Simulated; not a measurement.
Reaction (redistribution): `CB([SiH3])CF` + `OC#[C][GeH3]` → `OB([SiH3])CF` + `CC#[C][GeH3]`

Gas-phase electronic energies from the program, PBE0-D4/def2-TZVP geometries. CBS: MP2 limit from def2 TZ/QZ plus the TZ coupled-cluster correction, frozen cores. Functionals use def2-TZVPP. For Ge outer-core shells are correlated without core-valence functions, which leaves a few kJ/mol of doubt a bond. Scalar relativity is left out up to krypton. One conformer a species, not always the lowest.

`CB([SiH3])CF`:

Cartesian coordinates in Å:
```
C -1.099 -1.093 -0.651
B 0.008 -0.142 -0.101
Si -0.410 1.462 1.064
C 1.491 -0.450 -0.466
F 2.434 0.431 0.050
H -1.820 -0.513 -1.243
H -1.692 -1.494 0.179
H -0.743 -1.928 -1.261
H 0.086 2.712 0.422
H 0.261 1.326 2.387
H -1.873 1.619 1.305
H 1.606 -0.466 -1.561
H 1.752 -1.464 -0.125
```

`OC#[C][GeH3]`:

Cartesian coordinates in Å:
```
O 0.545 2.570 1.017
C 0.290 1.386 0.548
C -0.014 0.306 0.105
Ge -0.483 -1.384 -0.590
H 1.479 2.647 1.246
H 0.733 -2.316 -0.491
H -1.647 -1.968 0.224
H -0.904 -1.240 -2.059
```

`OB([SiH3])CF`:

Z-matrix (Å, degrees):
```
Si
B 1 2.036
H 1 1.488 2 111.3
H 1 1.488 2 111.3 3 121.3
H 1 1.495 2 109.7 3 -119.3
C 2 1.575 1 121.3 3 -61.1
O 2 1.355 1 123.2 3 119.0
F 6 1.392 2 112.1 1 0.7
H 6 1.098 2 110.8 1 -120.0
H 6 1.098 2 111.0 1 121.5
H 7 0.960 2 114.3 1 0.1
```

`CC#[C][GeH3]`:

```xyz
10

C    -1.258   -1.608   -0.979
C    -0.452   -0.579   -0.355
C     0.221    0.279    0.165
Ge    1.269    1.621    0.987
H    -1.300   -2.503   -0.353
H    -0.845   -1.893   -1.949
H    -2.282   -1.258   -1.137
H     1.217    2.897    0.135
H     2.719    1.133    1.100
H     0.710    1.911    2.387
```

```
         level  ΔE (kJ/mol)
        r2SCAN       -194.1
          PBE0       -191.9
  HF/CBS(def2)       -207.3
CCSD/CBS(def2)       -205.9
```

Problem. What does CCSD(T)/CBS give? (Best estimate.)

Solution. Computed: -205.6 kJ/mol. The listed levels differ from it by 11.5, 13.7, -1.7, -0.3 kJ/mol.

Largest T1 diagnostic among the species: 0.013.

From PBE to PBE0 (25 % exact exchange), in def2-TZVPP and without D4, ΔE moves by −3.1 kJ/mol.

CCSD(T)/CBS has its own doubt, a few kJ/mol and more with outer-core shells, so smaller differences from it don't rank the levels.

Wall times of runs on species here (8 to 13 atoms): PBE0-D4/def2-TZVPP single point (4 runs), 1.8 to 3.2 s each on 2 to 4 threads; PBE0-D4/def2-TZVP relaxation (4 runs), 9.5 to 49 s each on 2 to 4 threads; CCSD(T)/def2-TZVPP single point (4 runs), 75 s to 3.6 min each on 2 to 4 threads; PBE0-D4/def2-TZVP vibrational analysis, 2.1 min on 2 threads. They ran on Arm Neoverse V1 or Arm Neoverse V2. The hosts were shared, so the times are rough. The program was a development build.
